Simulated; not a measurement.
## A rate constant, worked out

An elementary step of BNH₃OF, singlet (BNH₃OF ([NH2][B]([OH])[F]) → BNHF ([NH][B][F]) + H₂O (still joined by a long B–O bond); B–O, N–H broken or loosened, O–H formed or tightened). The start structure is the reactant molecule, and the electronic barrier above it is 3.161 eV by CCSD(T) at an estimated basis limit (MP2 extrapolated from triple and quadruple zeta, plus CCSD(T) − MP2 in triple zeta). Program: an electronic-structure code. Basis: def2-TZVPP and def2-QZVPP. Cores are frozen in the correlated methods. Extrapolation: Hartree–Fock as exp(−7.88 √X), correlation as X^−2.97. Harmonic wavenumbers at PBE0-D4/def2-TZVP, in cm⁻¹:

Start: 364, 376, 430, 447, 556, 663, 872, 908, 1006, 1413, 1472, 1635, 3659, 3764, 3911.

Saddle: 828i, 389, 465, 540, 594, 634, 766, 912, 1008, 1070, 1376, 1711, 2353, 3698, 3821.

(1) Work out the transition-state-theory rate constant at 600 K from these numbers alone (harmonic vibrations; rotation, path degeneracy and anharmonicity left out), and the Wigner tunnelling factor. Use 1 cm⁻¹ = 1.2398 × 10⁻⁴ eV and k_B = 8.617 × 10⁻⁵ eV/K.

The T1 diagnostic stays at or below 0.013.

Answers

(1) Zero-point energies, half the sums: start 21476/2 cm⁻¹ = 1.3313 eV; saddle, real modes only, 19337/2 cm⁻¹ = 1.1987 eV.
Barrier with zero-point energy: 3.161 + 1.1987 − 1.3313 = 3.0284 eV.
k_BT = 0.05170 eV, so the barrier is 58.57 k_BT.
Vibrational partition functions from the zero-point level, ln q = −Σ ln(1 − exp(−hν/k_BT)): start 2.886, saddle 2.263.
k = (k_BT/h) exp(ln q‡ − ln q) exp(−E0/k_BT), with log₁₀(k_BT/h in s⁻¹) = 13.10: log₁₀ k = 13.10 + (-0.623 − 58.57)/2.3026 = -12.61, so k ≈ 2 × 10^(-13) s⁻¹.
Wigner factor: 1 + (hν‡/k_BT)²/24 = 1 + (1.99)²/24 = 1.16. A change of 1 kcal/mol (0.043 eV) in the barrier would change k by a factor of 2.3 at this temperature.

Labels in which every atom is bracketed show which atoms are joined, not bond orders.

For scale, one of the runs: CCSD(T)/def2-TZVPP, 166 basis functions, launched by `dft run in.yaml --threads 2 --pin off --events-out ev --progress --plain --max-ram 4352MiB`. Hardware: 2 CPU threads of an Intel Xeon Platinum 8488C, shared host. Wall time 23 s; peak host memory 1.5 GiB.
